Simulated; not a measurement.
## Nudged elastic band run: CH8AlNOSi

Input:

```yaml
crystal:
  periodic: [false, false, false]
  atoms:
    - { symbol: C, position_ang: [-0.700222, -1.615891, 1.318878] }
    - { symbol: "N", position_ang: [0.6483, -1.540304, 0.807022] }
    - { symbol: Al, position_ang: [1.396822, -0.331376, -0.248245] }
    - { symbol: O, position_ang: [0.460532, 0.977906, -0.802032] }
    - { symbol: Si, position_ang: [-0.445384, 2.235264, -1.345203] }
    - { symbol: H, position_ang: [-1.289688, -0.758162, 0.960354] }
    - { symbol: H, position_ang: [-0.740584, -1.59241, 2.42379] }
    - { symbol: H, position_ang: [-1.231617, -2.529195, 0.992183] }
    - { symbol: H, position_ang: [1.223391, -2.316325, 1.122783] }
    - { symbol: H, position_ang: [2.911985, -0.478049, -0.65869] }
    - { symbol: H, position_ang: [-1.463357, 2.630357, -0.321812] }
    - { symbol: H, position_ang: [0.414775, 3.424598, -1.632305] }
    - { symbol: H, position_ang: [-1.164551, 1.858987, -2.601821] }
basis:
  gaussian: { orbitals: def2-SVP }
hamiltonian:
  xc: pbe0
neb:
  order_check: false
  images: 5
  f_tol: 0.03
  max_iterations: 60
  final_atoms:
    - { symbol: C, position_ang: [-0.71845509, -1.5114741, 1.27636185] }
    - { symbol: "N", position_ang: [0.57798538, -1.25732931, 0.70155968] }
    - { symbol: Al, position_ang: [1.19647988, 0.16937933, -0.17705406] }
    - { symbol: O, position_ang: [0.13906787, 0.77360187, -1.67842574] }
    - { symbol: Si, position_ang: [-0.20429887, 2.11736669, -0.51873208] }
    - { symbol: H, position_ang: [-1.36957054, -0.62979496, 1.15613472] }
    - { symbol: H, position_ang: [-0.67671229, -1.72181497, 2.36244501] }
    - { symbol: H, position_ang: [-1.25024494, -2.36107165, 0.80427918] }
    - { symbol: H, position_ang: [1.22462615, -2.02467132, 0.85983659] }
    - { symbol: H, position_ang: [2.74313626, 0.21258172, -0.52715699] }
    - { symbol: H, position_ang: [-1.7027048, 2.19521602, -0.42495923] }
    - { symbol: H, position_ang: [-0.12010611, 0.61705068, -2.59436039] }
    - { symbol: H, position_ang: [0.1811991, 3.38635999, -1.22502655] }
  initial_path:
    images:
      - { positions_ang: [[-0.700222, -1.615891, 1.318878], [0.6483, -1.540304, 0.807022], [1.396822, -0.331376, -0.248245], [0.460532, 0.977906, -0.802032], [-0.445384, 2.235264, -1.345203], [-1.289688, -0.758162, 0.960354], [-0.740584, -1.59241, 2.42379], [-1.231617, -2.529195, 0.992183], [1.223391, -2.316325, 1.122783], [2.911985, -0.478049, -0.65869], [-1.463357, 2.630357, -0.321812], [0.414775, 3.424598, -1.632305], [-1.164551, 1.858987, -2.601821]] }
      - { positions_ang: [[-0.70393688, -1.61192985, 1.19085619], [0.663411, -1.51724669, 0.83690096], [1.34835271, -0.31133616, -0.33440304], [0.34999432, 0.84261783, -1.05910437], [-0.38412115, 2.18054127, -1.17884195], [-1.23988483, -1.15141393, 0.62616596], [-0.89007254, -1.24956381, 1.99507585], [-1.16414406, -2.43373167, 1.23591285], [1.15291394, -1.89129194, 1.36502452], [2.88949441, -0.3242242, -0.66930356], [-1.24896802, 2.38228316, -0.03232529], [0.45991901, 2.86769682, -1.67814843], [-1.2125559, 2.18299918, -2.28290767]] }
      - { positions_ang: [[-0.70765176, -1.6079687, 1.06283437], [0.67852199, -1.49418938, 0.86677992], [1.29988341, -0.29129632, -0.42056107], [0.23945664, 0.70732966, -1.31617674], [-0.32285831, 2.12581853, -1.01248091], [-1.19008165, -1.54466587, 0.29197791], [-1.03956109, -0.90671761, 1.56636169], [-1.09667112, -2.33826834, 1.4796427], [1.08243688, -1.46625888, 1.60726603], [2.86700382, -0.1703994, -0.67991712], [-1.03457904, 2.13420932, 0.25716141], [0.50506301, 2.31079564, -1.72399186], [-1.26056079, 2.50701135, -1.96399434]] }
      - { positions_ang: [[-0.71136664, -1.60400755, 0.93481256], [0.69363299, -1.47113207, 0.89665888], [1.25141412, -0.27125648, -0.50671911], [0.12891896, 0.57204148, -1.57324911], [-0.26159546, 2.0710958, -0.84611986], [-1.14027848, -1.9379178, -0.04221013], [-1.18904963, -0.56387142, 1.13764754], [-1.02919818, -2.24280501, 1.72337255], [1.01195982, -1.04122582, 1.84950755], [2.84451324, -0.0165746, -0.69053068], [-0.82019007, 1.88613548, 0.54664812], [0.55020702, 1.75389446, -1.7698353], [-1.30856569, 2.83102353, -1.64508101]] }
      - { positions_ang: [[-0.71372945, -1.57316307, 1.04866232], [0.65508379, -1.39986448, 0.83162582], [1.23310271, -0.12437788, -0.39683076], [0.13230193, 0.63922828, -1.60830798], [-0.2424966, 2.08651943, -0.7369906], [-1.21670917, -1.50187686, 0.35723816], [-1.01827052, -0.9498526, 1.54591336], [-1.10288043, -2.28222722, 1.41700809], [1.0828486, -1.36904099, 1.51961723], [2.81072091, 0.05981084, -0.63607278], [-1.11436164, 1.98916233, 0.222779], [0.32676931, 1.37494653, -2.044677], [-0.81197743, 3.01613568, -1.50506286]] }
      - { positions_ang: [[-0.71609227, -1.54231858, 1.16251209], [0.61653459, -1.3285969, 0.76659275], [1.21479129, 0.02250072, -0.28694241], [0.1356849, 0.70641507, -1.64336686], [-0.22339774, 2.10194306, -0.62786134], [-1.29313985, -1.06583591, 0.75668644], [-0.84749141, -1.33583378, 1.95417919], [-1.17656268, -2.32164944, 1.11064364], [1.15373738, -1.69685615, 1.18972691], [2.77692859, 0.13619628, -0.58161489], [-1.40853322, 2.09218918, -0.10109012], [0.1033316, 0.99599861, -2.31951869], [-0.31538916, 3.20124784, -1.3650447]] }
      - { positions_ang: [[-0.71845509, -1.5114741, 1.27636185], [0.57798538, -1.25732931, 0.70155968], [1.19647988, 0.16937933, -0.17705406], [0.13906787, 0.77360187, -1.67842574], [-0.20429887, 2.11736669, -0.51873208], [-1.36957054, -0.62979496, 1.15613472], [-0.67671229, -1.72181497, 2.36244501], [-1.25024494, -2.36107165, 0.80427918], [1.22462615, -2.02467132, 0.85983659], [2.74313626, 0.21258172, -0.52715699], [-1.7027048, 2.19521602, -0.42495923], [-0.12010611, 0.61705068, -2.59436039], [0.1811991, 3.38635999, -1.22502655]] }
```

Run as:

```bash
$ dft run input.yaml --threads 2 --pin off --max-ram 3072MiB --backend cpu --events-out ev --progress --plain --runs-dir out
```

Output, in part (warnings, iteration lines):

```
NEB end point (image 0): max|allowed force component| = 6.718e-3 eV/Å (the criterion of neb.relax_end_points is 1.000e-2)
NEB end point (image 6): max|allowed force component| = 1.298e-2 eV/Å (the criterion of neb.relax_end_points is 1.000e-2)
NEB iter   1: max|band force component| = 2.474e1 eV/Å  barrier→ = 13.3742 eV  barrier← = 11.7085 eV  Δτ_max = 0.1999 Å  (177 SCF iters)
NEB iter   2: max|band force component| = 5.577e0 eV/Å  barrier→ = 4.3664 eV  barrier← = 2.7007 eV  Δτ_max = 0.1975 Å  (150 SCF iters)
NEB iter   3: max|band force component| = 2.372e0 eV/Å  barrier→ = 3.7016 eV  barrier← = 2.0359 eV  Δτ_max = 0.1955 Å  (145 SCF iters)
NEB iter   4: max|band force component| = 2.424e0 eV/Å  barrier→ = 2.8785 eV  barrier← = 1.2128 eV  Δτ_max = 0.1003 Å  (143 SCF iters)
NEB iter   5: max|band force component| = 1.146e0 eV/Å  barrier→ = 2.6731 eV  barrier← = 1.0075 eV  Δτ_max = 0.1702 Å  (139 SCF iters)
NEB iter   6: max|band force component| = 6.926e-1 eV/Å  barrier→ = 2.3403 eV  barrier← = 0.6746 eV  Δτ_max = 0.1731 Å  (134 SCF iters)
NEB iter   7: max|band force component| = 5.293e-1 eV/Å  barrier→ = 2.3000 eV  barrier← = 0.6344 eV  Δτ_max = 0.2000 Å  (136 SCF iters)
NEB iter   8: max|band force component| = 7.897e-1 eV/Å  barrier→ = 2.3121 eV  barrier← = 0.6464 eV  CI = image 4  Δτ_max = 0.1982 Å  (137 SCF iters)
NEB iter   9: max|band force component| = 2.729e0 eV/Å  barrier→ = 2.6368 eV  barrier← = 0.9711 eV  CI = image 4  Δτ_max = 0.1003 Å  (137 SCF iters)
NEB iter  10: max|band force component| = 2.700e0 eV/Å  barrier→ = 2.7462 eV  barrier← = 1.0805 eV  CI = image 4  Δτ_max = 0.2000 Å  (132 SCF iters)
NEB iter  11: max|band force component| = 2.858e0 eV/Å  barrier→ = 3.1098 eV  barrier← = 1.4442 eV  CI = image 4  Δτ_max = 0.2000 Å  (137 SCF iters)
NEB iter  12: max|band force component| = 2.711e0 eV/Å  barrier→ = 3.2832 eV  barrier← = 1.6175 eV  CI = image 4  Δτ_max = 0.2000 Å  (138 SCF iters)
NEB iter  13: max|band force component| = 2.521e0 eV/Å  barrier→ = 3.5227 eV  barrier← = 1.8570 eV  CI = image 4  Δτ_max = 0.2000 Å  (135 SCF iters)
NEB iter  14: max|band force component| = 2.173e0 eV/Å  barrier→ = 3.7565 eV  barrier← = 2.0908 eV  CI = image 4  Δτ_max = 0.1997 Å  (137 SCF iters)
NEB iter  15: max|band force component| = 1.242e0 eV/Å  barrier→ = 4.0865 eV  barrier← = 2.4208 eV  CI = image 4  Δτ_max = 0.1989 Å  (138 SCF iters)
NEB iter  16: max|band force component| = 7.802e-1 eV/Å  barrier→ = 4.1611 eV  barrier← = 2.4954 eV  CI = image 4  Δτ_max = 0.1998 Å  (135 SCF iters)
NEB iter  17: max|band force component| = 5.845e-1 eV/Å  barrier→ = 4.0936 eV  barrier← = 2.4280 eV  CI = image 4  Δτ_max = 0.1982 Å  (134 SCF iters)
NEB iter  18: max|band force component| = 5.142e-1 eV/Å  barrier→ = 4.0353 eV  barrier← = 2.3697 eV  CI = image 4  Δτ_max = 0.1979 Å  (138 SCF iters)
NEB iter  19: max|band force component| = 5.519e-1 eV/Å  barrier→ = 3.9724 eV  barrier← = 2.3067 eV  CI = image 4  Δτ_max = 0.2000 Å  (140 SCF iters)
NEB iter  20: max|band force component| = 6.604e-1 eV/Å  barrier→ = 3.8932 eV  barrier← = 2.2276 eV  CI = image 4  Δτ_max = 0.1985 Å  (139 SCF iters)
NEB iter  21: max|band force component| = 6.281e-1 eV/Å  barrier→ = 3.7971 eV  barrier← = 2.1314 eV  CI = image 4  Δτ_max = 0.1972 Å  (133 SCF iters)
NEB iter  22: max|band force component| = 8.154e-1 eV/Å  barrier→ = 3.6889 eV  barrier← = 2.0233 eV  CI = image 4  Δτ_max = 0.1966 Å  (141 SCF iters)
NEB iter  23: max|band force component| = 7.113e-1 eV/Å  barrier→ = 3.5766 eV  barrier← = 1.9109 eV  CI = image 4  Δτ_max = 0.1969 Å  (140 SCF iters)
NEB iter  24: max|band force component| = 5.826e-1 eV/Å  barrier→ = 3.5004 eV  barrier← = 1.8347 eV  CI = image 4  Δτ_max = 0.1973 Å  (137 SCF iters)
NEB iter  25: max|band force component| = 2.592e-1 eV/Å  barrier→ = 3.4516 eV  barrier← = 1.7860 eV  CI = image 4  Δτ_max = 0.1724 Å  (137 SCF iters)
NEB iter  26: max|band force component| = 2.497e-1 eV/Å  barrier→ = 3.4173 eV  barrier← = 1.7517 eV  CI = image 4  Δτ_max = 0.0888 Å  (136 SCF iters)
NEB iter  27: max|band force component| = 2.908e-1 eV/Å  barrier→ = 3.4054 eV  barrier← = 1.7397 eV  CI = image 4  Δτ_max = 0.0443 Å  (137 SCF iters)
NEB iter  28: max|band force component| = 3.481e-1 eV/Å  barrier→ = 3.3978 eV  barrier← = 1.7321 eV  CI = image 4  Δτ_max = 0.0221 Å  (138 SCF iters)
NEB iter  29: max|band force component| = 1.684e-1 eV/Å  barrier→ = 3.3950 eV  barrier← = 1.7294 eV  CI = image 4  Δτ_max = 0.0439 Å  (142 SCF iters)
NEB iter  30: max|band force component| = 1.363e-1 eV/Å  barrier→ = 3.3903 eV  barrier← = 1.7246 eV  CI = image 4  Δτ_max = 0.0751 Å  (140 SCF iters)
NEB iter  31: max|band force component| = 8.717e-2 eV/Å  barrier→ = 3.3842 eV  barrier← = 1.7185 eV  CI = image 4  Δτ_max = 0.0882 Å  (140 SCF iters)
NEB iter  32: max|band force component| = 6.544e-2 eV/Å  barrier→ = 3.3823 eV  barrier← = 1.7167 eV  CI = image 4  Δτ_max = 0.0383 Å  (140 SCF iters)
NEB iter  33: max|band force component| = 4.853e-2 eV/Å  barrier→ = 3.3810 eV  barrier← = 1.7154 eV  CI = image 4  Δτ_max = 0.0521 Å  (131 SCF iters)
NEB iter  34: max|band force component| = 6.036e-2 eV/Å  barrier→ = 3.3799 eV  barrier← = 1.7143 eV  CI = image 4  Δτ_max = 0.0262 Å  (134 SCF iters)
NEB iter  35: max|band force component| = 5.447e-2 eV/Å  barrier→ = 3.3789 eV  barrier← = 1.7132 eV  CI = image 4  Δτ_max = 0.0262 Å  (142 SCF iters)
NEB iter  36: max|band force component| = 7.917e-2 eV/Å  barrier→ = 3.3780 eV  barrier← = 1.7123 eV  CI = image 4  Δτ_max = 0.0262 Å  (141 SCF iters)
NEB iter  37: max|band force component| = 9.736e-2 eV/Å  barrier→ = 3.3774 eV  barrier← = 1.7118 eV  CI = image 4  Δτ_max = 0.0131 Å  (141 SCF iters)
NEB iter  38: max|band force component| = 1.337e-1 eV/Å  barrier→ = 3.3770 eV  barrier← = 1.7113 eV  CI = image 4  Δτ_max = 0.0262 Å  (123 SCF iters)
NEB iter  39: max|band force component| = 2.005e-1 eV/Å  barrier→ = 3.3767 eV  barrier← = 1.7110 eV  CI = image 4  Δτ_max = 0.0524 Å  (135 SCF iters)
NEB iter  40: max|band force component| = 2.223e-1 eV/Å  barrier→ = 3.3764 eV  barrier← = 1.7107 eV  CI = image 4  Δτ_max = 0.0523 Å  (122 SCF iters)
NEB iter  41: max|band force component| = 1.862e-1 eV/Å  barrier→ = 3.3761 eV  barrier← = 1.7104 eV  CI = image 4  Δτ_max = 0.1046 Å  (130 SCF iters)
NEB iter  42: max|band force component| = 6.073e-2 eV/Å  barrier→ = 3.3758 eV  barrier← = 1.7102 eV  CI = image 4  Δτ_max = 0.0662 Å  (122 SCF iters)
NEB iter  43: max|band force component| = 8.260e-2 eV/Å  barrier→ = 3.3755 eV  barrier← = 1.7099 eV  CI = image 4  Δτ_max = 0.0331 Å  (132 SCF iters)
NEB iter  44: max|band force component| = 4.131e-2 eV/Å  barrier→ = 3.3754 eV  barrier← = 1.7097 eV  CI = image 4  Δτ_max = 0.0332 Å  (125 SCF iters)
NEB iter  45: max|band force component| = 5.407e-2 eV/Å  barrier→ = 3.3752 eV  barrier← = 1.7096 eV  CI = image 4  Δτ_max = 0.0166 Å  (135 SCF iters)
NEB iter  46: max|band force component| = 4.043e-2 eV/Å  barrier→ = 3.3751 eV  barrier← = 1.7095 eV  CI = image 4  Δτ_max = 0.0166 Å  (125 SCF iters)
NEB iter  47: max|band force component| = 5.804e-2 eV/Å  barrier→ = 3.3750 eV  barrier← = 1.7094 eV  CI = image 4  Δτ_max = 0.0166 Å  (130 SCF iters)
NEB iter  48: max|band force component| = 8.141e-2 eV/Å  barrier→ = 3.3749 eV  barrier← = 1.7093 eV  CI = image 4  Δτ_max = 0.0332 Å  (132 SCF iters)
NEB iter  49: max|band force component| = 2.085e-1 eV/Å  barrier→ = 3.3749 eV  barrier← = 1.7092 eV  CI = image 4  Δτ_max = 0.0665 Å  (136 SCF iters)
NEB iter  50: max|band force component| = 3.373e-1 eV/Å  barrier→ = 3.3748 eV  barrier← = 1.7091 eV  CI = image 4  Δτ_max = 0.0313 Å  (131 SCF iters)
NEB iter  51: max|band force component| = 3.835e-1 eV/Å  barrier→ = 3.3748 eV  barrier← = 1.7091 eV  CI = image 4  Δτ_max = 0.0476 Å  (117 SCF iters)
NEB iter  52: max|band force component| = 5.281e-1 eV/Å  barrier→ = 3.3747 eV  barrier← = 1.7091 eV  CI = image 4  Δτ_max = 0.1257 Å  (121 SCF iters)
NEB iter  53: max|band force component| = 8.246e-1 eV/Å  barrier→ = 3.3747 eV  barrier← = 1.7090 eV  CI = image 4  Δτ_max = 0.2000 Å  (131 SCF iters)
NEB iter  54: max|band force component| = 1.288e0 eV/Å  barrier→ = 3.3747 eV  barrier← = 1.7090 eV  CI = image 4  Δτ_max = 0.1993 Å  (129 SCF iters)
NEB iter  55: max|band force component| = 1.574e0 eV/Å  barrier→ = 3.3746 eV  barrier← = 1.7090 eV  CI = image 4  Δτ_max = 0.1976 Å  (129 SCF iters)
NEB iter  56: max|band force component| = 1.032e0 eV/Å  barrier→ = 3.3746 eV  barrier← = 1.7089 eV  CI = image 4  Δτ_max = 0.1579 Å  (131 SCF iters)
NEB iter  57: max|band force component| = 3.984e-1 eV/Å  barrier→ = 3.3746 eV  barrier← = 1.7089 eV  CI = image 4  Δτ_max = 0.0413 Å  (131 SCF iters)
NEB iter  58: max|band force component| = 1.837e-1 eV/Å  barrier→ = 3.3746 eV  barrier← = 1.7089 eV  CI = image 4  Δτ_max = 0.0399 Å  (124 SCF iters)
NEB iter  59: max|band force component| = 1.534e-1 eV/Å  barrier→ = 3.3746 eV  barrier← = 1.7089 eV  CI = image 4  Δτ_max = 0.0175 Å  (124 SCF iters)
NEB iter  60: max|band force component| = 8.237e-2 eV/Å  barrier→ = 3.3745 eV  barrier← = 1.7089 eV  CI = image 4  Δτ_max = 0.0136 Å  (115 SCF iters)
Error: NEB band did not converge after 60 iterations: max|band force component| = 8.24e-2 eV/Å (threshold 3.0e-2); raise `neb.max_iterations` in a new run, which can start from the last band evaluated (`neb.initial_path`, with `crystal.atoms` and `neb.final_atoms` set to its first and last images), …
```

The run ended unconverged. The band didn't meet its force threshold, so its energies are provisional: the largest band force was still 0.08 eV/Å, and over the last iterations the top stayed at 3.37 eV. Neighbouring images lie up to 2.3 Å apart, so the band is torn or far too coarse. The orbitals stay closed-shell, which can raise the energy where a bond breaks towards radicals; this wasn't checked here.

Final band (atoms are numbered from 1 in the order of the input):

| image | path coordinate (Å) | energy (eV) | Si5–H12 (Å) | Al3–Si5 (Å) | O4–H12 (Å) |
| --- | --- | --- | --- | --- | --- |
| 0 | 0.00 | 0.00 | 1.50 | 3.34 | 2.58 |
| 1 | 0.70 | 0.00 | 1.50 | 3.34 | 2.58 |
| 2 | 1.40 | 0.04 | 1.49 | 3.32 | 2.51 |
| 3 | 2.09 | 1.07 | 1.48 | 3.31 | 1.98 |
| 4 | 2.79 | 3.37 | 1.63 | 3.54 | 1.25 |
| 5 | 5.12 | 2.51 | 2.42 | 3.13 | 0.97 |
| 6 | 7.44 | 1.67 | 2.56 | 2.42 | 0.96 |

The run took 5.7 min on 2 threads of AMD EPYC 9R45 96-Core Processor (Zen 5), with other jobs on the host, peak memory 0.32 GiB.
